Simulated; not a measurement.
Lr I, configuration [Rn] 5f14 7s2 7p1. All-electron calculation, Dirac Kohn-Sham, LDA (Slater exchange, Perdew-Wang correlation), spin-unpolarised, spherical densities, finite nucleus; open shells fill j = l - 1/2 first; Fermi nuclear charge, rms radius 5.95 fm (estimated from 0.836 A^(1/3) + 0.57 fm). Program: a radial shooting solver on a logarithmic mesh with Libxc functionals.

Spin-orbit splittings of the eigenvalues, e(l+1/2) - e(l-1/2), with zeta = 2 splitting/(2l+1) and mean radii in bohr:

shell  occ.  splitting (eV)  zeta (eV)  <r> j=l-1/2  <r> j=l+1/2
2p        6            6823       4549      0.03734      0.04919
3p        6            1618       1078       0.1150       0.1361
3d       10           303.4      121.4       0.1165       0.1225
4p        6           445.1      296.8       0.2621       0.3020
4d       10           77.58      31.03       0.2948       0.3061
4f       14           21.93      6.267       0.2873       0.2927
5p        6           119.0      79.34       0.5494       0.6329
5d       10           17.41      6.963       0.6866       0.7147
5f       14           2.661     0.7602       0.9768        1.013
6p        6           18.53      12.35        1.301        1.587
7p        1           1.067     0.7112        4.436        5.578

The run behind this took 0.21 s (wall time) on one thread (processor not recorded).
